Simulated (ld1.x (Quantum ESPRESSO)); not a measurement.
# Logarithmic derivatives: Ce, ultrasoft

Ce, ultrasoft, made with ld1.x (Quantum ESPRESSO) 7.5 (LDA (PZ), scalar-relativistic). Core [Kr] 4d10, reference 4f1 5s2 5p6 5d1 6s2 6p0. Waves: 5s (bound): rcut 2.35, rcutus 2.55 bohr; 6s (bound): rcut 2.35, rcutus 2.55 bohr; 5p (bound): rcut 2.55, rcutus 2.85 bohr; 6p (bound, empty): rcut 2.55, rcutus 2.85 bohr; 5d (bound): rcut 2.10, rcutus 2.45 bohr; 5d channel at 0.55 Ry: rcut 2.10, rcutus 2.45 bohr; 4f (bound): rcut 1.00, rcutus 1.15 bohr; 4f channel at -0.05 Ry: rcut 1.00, rcutus 1.15 bohr. Local part: all-electron potential smoothed inside 1.35 bohr (lloc = -1). Core correction: Bessel-smoothed model core inside 0.85 bohr. Augmentation charge: PSQ, inside the norm-conserving radii.

The phase is arctan(r·u′/u) with u = r·R(r), unwrapped; energies in Ry, scanned from -5 to 5 Ry. A pole is an energy at which the radial function vanishes at the test radius. The pseudo phase is shifted by a multiple of π to meet the all-electron one at the reference energy, and phase errors are pseudo minus all-electron; the curves can meet again beyond the range given. Levels narrower than the energy grid can be missing from the lists of poles.

Task: For each channel, where are the poles, and over which energies does the pseudopotential scatter like the atom?

Result:

| channel | radius (bohr) | reference energy (Ry) | poles, all-electron | poles, pseudo | unbroken range about the reference energy with phases within 0.05 rad | phase error 1 Ry above the reference energy (rad) |
| --- | --- | --- | --- | --- | --- | --- |
| s | 3.11 | -0.29 | -2.93, 2.45 | -2.93, 2.62 | below 4.1 | +0.008 |
| p | 3.11 | -0.10 | -1.53, 3.61 | -1.48, -1.13, 0.87 | -0.8 to 0.2 | -1.703 |
| d | 3.11 | -0.23 | 0.50 | 0.50 | below 2.5 | -0.000 |
| f | 3.11 | -0.41 | -0.37, 3.01 | -0.37, 3.01 | the whole range | -0.000 |

Note: ghost state, extra bound levels that the all-electron valence spectrum of the same l lacks: s at -99.2 eV (p not tested). A true bound ghost makes a file unfit for plane-wave use. Its overlap operator is not positive definite in a basis up to 400 Ry (lowest eigenvalue p -0.35), so the file is unfit for use: the generalised eigenproblem breaks down once the basis is large enough, and its test numbers describe a broken file.

Phases in the d channel:

```
E (Ry)  all-electron  pseudo
 -5.00         1.422   1.422
 -4.74         1.417   1.417
 -4.48         1.413   1.413
 -4.22         1.407   1.407
 -3.96         1.401   1.401
 -3.70         1.395   1.395
 -3.44         1.387   1.387
 -3.18         1.379   1.379
 -2.92         1.369   1.369
 -2.66         1.357   1.357
 -2.40         1.343   1.343
 -2.14         1.325   1.325
 -1.88         1.303   1.303
 -1.62         1.273   1.273
 -1.36         1.230   1.230
 -1.10         1.161   1.161
 -0.84         1.031   1.031
 -0.58         0.700   0.700
 -0.32        -0.339  -0.339
 -0.06        -1.178  -1.178
  0.20        -1.439  -1.439
  0.46        -1.557  -1.557
  0.72        -1.631  -1.631
  0.98        -1.688  -1.688
  1.24        -1.743  -1.743
  1.50        -1.802  -1.803
  1.76        -1.878  -1.880
  2.02        -1.991  -1.995
  2.28        -2.191  -2.205
  2.54        -2.618  -2.666
  2.80        -3.405  -3.495
  3.06        -4.009  -4.071
  3.32        -4.285  -4.326
  3.58        -4.424  -4.456
  3.84        -4.506  -4.535
  4.10        -4.561  -4.589
  4.36        -4.601  -4.630
  4.62        -4.631  -4.663
  4.88        -4.656  -4.692
```

Cost: the run behind this took 3.3 s on one thread (processor not recorded).
